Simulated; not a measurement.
Ra III, configuration [Rn]. Calculated with a radial shooting solver on a logarithmic mesh with Libxc functionals: scalar-relativistic Kohn-Sham, PBE, spin-unpolarised, spherical densities, finite nucleus; Fermi nuclear charge, rms radius 5.7211 fm.

Radial electron density D(r) = 4 pi r^2 rho(r):

```
   r/bohr * D(r) (the largest magnitude, 170, reaches the edge; | marks zero)
 0.001619 |          *
  0.00187 |            *
 0.002176 |              *
 0.002513 |                 *
 0.002926 |                    *
 0.003379 |                       *
 0.003934 |                           *
  0.00458 |                              *
 0.005289 |                                 *
 0.006158 |                                    *
 0.007111 |                                      *
 0.008279 |                                       *
 0.009561 |                                        *
  0.01113 |                                       *
  0.01285 |                                      *
  0.01496 |                                    *
  0.01728 |                                   *
  0.02012 |                                   *
  0.02324 |                                     *
  0.02705 |                                         *
  0.03149 |                                              *
  0.03637 |                                                   *
  0.04234 |                                                      *
  0.04889 |                                                      *
  0.05692 |                                                  *
  0.06574 |                                              *
  0.07653 |                                           *
  0.08838 |                                            *
   0.1029 |                                                *
   0.1188 |                                                   *
   0.1383 |                                                  *
    0.161 |                                           *
    0.186 |                                   *
   0.2165 |                              *
   0.2501 |                                *
   0.2911 |                                   *
   0.3362 |                                   *
   0.3914 |                              *
    0.452 |                     *
   0.5262 |              *
   0.6077 |           *
   0.7075 |          *
    0.817 |         *
   0.9512 |       *
    1.107 |    *
    1.279 |   *
    1.489 |  *
    1.719 | *
    2.002 | *
    2.312 |*
    2.691 |*
    3.108 *
    3.618 *
    4.178 *
    4.864 *
    5.618 *
     6.54 *
```

D(r) has 4 maxima, at r = 0.00933, 0.0451, 0.126, 0.315 bohr, and minima at 0.0186, 0.0797, 0.224 bohr, inside which lie 1.86, 10.88, 30.05 electrons.

Run time: the calculation behind this needed 0.2 s of wall time on one thread of Arm Neoverse N1. The host was shared with other jobs, which can slow a run.
